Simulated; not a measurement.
Reactions of CH$_{5}$ClINSi, SMILES `NC[SiH](Cl)I`.

Computed with an electronic-structure code on PBE0-D4/def2-TZVP structures; ΔE is electronic, products minus reactants. CCSD(T)/CBS adds triple-zeta CCSD(T) − MP2 to the extrapolated MP2 energy (def2 sets, frozen cores). DFT in def2-TZVPP. def2 core potentials past Kr. For I, K, Sn outer-core shells are correlated without core-valence functions, which leaves a few kJ/mol of doubt a bond. Scalar relativity is left out up to krypton. One conformer a species, not always the lowest.

```csv
reaction,PBE0-D4 (kJ/mol),B2PLYP (kJ/mol),MP2/CBS(def2) (kJ/mol)
`NC[SiH](Cl)I` + `CCN` → `CCNCN` + `Cl[SiH2]I`,47,44,51
`NC[SiH](Cl)I` + `C#CNC` → `C#CN(C)CN` + `Cl[SiH2]I`,31,28,31
`NC[SiH](Cl)I` + `C[O][SnH3]` → `CO[SiH](Cl)I` + `N[CH2][SnH3]`,-61,-65,-66
`NC[SiH](Cl)I` + `[Cl][K]` → `NC[SiH](Cl)Cl` + `[K][I]`,-53,-55,-44
```

Give the CCSD(T)/CBS values in the same order. (An estimate is asked.)

Computed: 47, 30, -64, -45 kJ/mol.

Largest T1 diagnostic: 0.013, for `C[O][SnH3]`.

Wall-clock times of runs on species here: CCSD(T)/def2-TZVPP single point (12 runs), 1.1 s to 16 min each. They ran on 2 to 4 threads of various AMD EPYC and Arm Neoverse processors (where recorded). Some shared hosts; development build.
